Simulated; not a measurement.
A set of 12 reactions (ligand exchange), with CCSD(T)/CBS values in kJ/mol:

| reaction | ΔE |
| --- | --- |
| `N=[C](O)[AlH][SH]` + `NCF` → `FC[NH][AlH][SH]` + `N=CO` | -99.3 |
| `CB[SiH](F)F` + `O[SiH2]S` → `F[SiH](F)O[SiH2]S` + `BC` | -162.3 |
| `FB([SiH3])[SeH]` + `[OH][Sn][F]` → `[F][Sn][O][SiH3]` + `FB[SeH]` | -130.7 |
| `C[CH2][GeH]([SiH3])[Cl]` + `C#CN` → `C#CN[SiH3]` + `C[CH2][GeH2][Cl]` | -31.5 |
| `CC(C)[SiH2]Cl` + `C[SiH](N)Cl` → `C[SiH](Cl)N[SiH2]Cl` + `CCC` | -72.5 |
| `O[SiH2]C[SiH](O)F` + `S[SiH2]Cl` → `O[SiH](F)S[SiH2]Cl` + `C[SiH2]O` | -41.0 |
| `COB(F)[SiH2]F` + `O[SiH3]` → `F[SiH2]O[SiH3]` + `COBF` | -163.0 |
| `C[SiH2]BCCl` + NH₃ → `C[SiH2]BN` + `CCl` | -128.7 |
| `[GaH2][SnH3]` + HI → `[GaH2][I]` + `[SnH4]` | -86.5 |
| `C[S][Cd][F]` + HCl → `C[S][Cd][Cl]` + H–F | -86.8 |
| `F[CH2][Zn][F]` + CH₃SH → `C[S][Zn][F]` + `CF` | -112.7 |
| `[F][Sn]([SiH3])([Cl])[Cl]` + HBr → `[F][Sn]([Cl])([Cl])[Br]` + SiH₄ | -47.7 |

Computed with an electronic-structure code on PBE0-D4/def2-TZVP structures; ΔE is electronic, products minus reactants. CBS: MP2 limit from def2 TZ/QZ plus the TZ coupled-cluster correction, frozen cores. This one scheme is used for every species. Functionals use def2-TZVPP. B3LYP here is the variant with VWN-RPA as its local correlation; programs differ in this. Elements past krypton have def2 core potentials. For Br, Cd, Ga, Ge, I, Se, Sn outer-core shells are correlated without core-valence functions, which leaves a few kJ/mol of doubt a bond. Scalar relativity is left out up to krypton. One conformer a species, not always the lowest. Close contacts that the SMILES don't draw, and that count in the energies: Cl···B 2.17 Å in `C[SiH2]BCCl`.

Question: Give the mean, mean absolute and largest difference (level minus CCSD(T)/CBS, kJ/mol) for: PBE-D4, r2SCAN-D4, PBE0-D4, B3LYP-D4, ωB97X-V, ωB97M-V, B2PLYP, PBE, B3LYP, MP2/def2-TZVPP, CCSD/def2-TZVPP, CCSD(T)/def2-TZVPP, MP2/def2-QZVPP, CCSD/CBS(def2). (An estimate is asked.)

Answer: Computed: 
| level | mean | mean absolute | largest |
| --- | --- | --- | --- |
| PBE-D4 | 13.2 | 13.5 | 27.6 |
| r2SCAN-D4 | 3.1 | 4.5 | 9.8 |
| PBE0-D4 | 6.4 | 6.8 | 16.4 |
| B3LYP-D4 | 1.6 | 3.7 | 9.0 |
| ωB97X-V | 2.0 | 3.9 | 8.8 |
| ωB97M-V | 1.2 | 2.7 | 9.1 |
| B2PLYP | -1.4 | 4.0 | -11.8 |
| PBE | 12.9 | 13.6 | 28.7 |
| B3LYP | 1.0 | 5.0 | -18.7 |
| MP2/def2-TZVPP | -3.3 | 4.2 | -9.1 |
| CCSD/def2-TZVPP | -1.3 | 3.7 | -6.7 |
| CCSD(T)/def2-TZVPP | 0.8 | 1.9 | 6.7 |
| MP2/def2-QZVPP | -4.1 | 4.6 | -9.0 |
| CCSD/CBS(def2) | -2.1 | 2.2 | -4.8 |

The largest T1 diagnostic in the set is 0.018, for `[OH][Sn][F]` (customary mark 0.02).

CCSD(T)/CBS is a level of theory with its own doubt, and the functionals carry their triple-zeta basis error, so these figures describe this set and don't rank the functionals.

Wall times of runs on species here (2 to 14 atoms): PBE-D4/def2-TZVPP single point (48 runs), 0.2 to 12 s each on 2 to 4 threads, plus one NVIDIA H100 GPU for 3 of the runs; B97M-V/def2-TZVPP single point (38 runs), 0.45 to 25 s each on 2 to 4 threads; CCSD(T)/def2-TZVPP single point (46 runs), 0.25 s to 10 min each on 2 to 4 threads, plus one NVIDIA H100 GPU for 7 of the runs; PBE0-D4/def2-TZVP vibrational analysis (36 runs), 1.2 s to 3.6 min each on 2 to 4 threads, plus one NVIDIA H100 GPU for one of the runs. They ran on various AMD EPYC, Arm Neoverse and Intel Xeon processors (where recorded). Some hosts and some GPUs were shared with other jobs. The program was a development build.
